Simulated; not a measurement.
The numbers below are computed, except where a source is named.
Q: The einsteinium ion Es20+, 79 electrons, occupied as [Xe] 4f14 5d10 6s1. Code: a radial shooting solver on a logarithmic mesh with Libxc functionals. Model: scalar-relativistic Kohn-Sham, LDA (Slater exchange, Perdew-Wang correlation), spin-polarised, spherical densities, finite nucleus; open shells are filled with parallel spins first (spin-orbit coupling, left out, can overturn this in heavy ions); Fermi nuclear charge, rms radius 5.85 fm (estimated from 0.836 A^(1/3) + 0.57 fm). Some entries of the table are withheld. Estimate them.

orbital  occ.  eigenvalue (hartree)  <1/r> (bohr^-1)  <r> (bohr)
1s up       1             -5120.447            140.7     0.01221
1s down     1             -5120.440            140.7     0.01221
2s up       1             -998.7733            33.23     0.05118
2s down     1             -998.7697            33.23     0.05118
2p up       3             -810.1922            26.55     0.04874
2p down     3             -810.1888            26.55     0.04874
3s up       1             -270.2325            12.16      0.1323
3s down     1             -270.2290            12.16      0.1323
3p up       3             -218.7482            10.31      0.1382
3p down     3             -218.7448            10.31      0.1382
3d up       5             -178.9241            9.474      0.1262
3d down     5             -178.9207            9.474      0.1262
4s up       1             -83.51548            5.342      0.2838
4s down     1             -83.51055            5.342      0.2838
4p up       3             -66.69835            4.604      0.3088
4p down     3             -66.69294            4.604      0.3088
4d up       5             -51.52198            4.159      0.3186
4d down     5             -51.51618            4.159      0.3186
4f up       7             -36.12125            3.828      0.3078
4f down     7             -36.11557            3.828      0.3077
5s up       1             -31.04842            2.518      0.5672
5s down     1             -31.03678            2.519      0.5670
5p up       3             -25.44096            2.178      0.6330
5p down     3             -25.42519            2.179      0.6325
5d up       5             -19.95108            1.899      0.7034
5d down     5             -19.92716            1.902      0.7022
6s up       1             -15.35549            1.331       1.037
6s down     0             -15.28403            1.334       1.036
5f up       0             -14.53795            1.598      0.8025
5f down     0             -14.50058            1.604      0.7999
6p up       0             -13.22533              (1)         (2)
6p down     0             -13.14941              (3)         (4)
6d up       0             -10.97552            1.050       1.287
6d down     0             -10.90455            1.046       1.290
7s up       0              -9.24720           0.8329       1.661
7s down     0              -9.20762           0.8285       1.667

A: 
(1) 6p up <1/r> (bohr^-1): 1.182
(2) 6p up <r> (bohr): 1.151
(3) 6p down <1/r> (bohr^-1): 1.182
(4) 6p down <r> (bohr): 1.151

Run time: the run behind this needed 15 s (wall time) on one thread (processor not recorded).
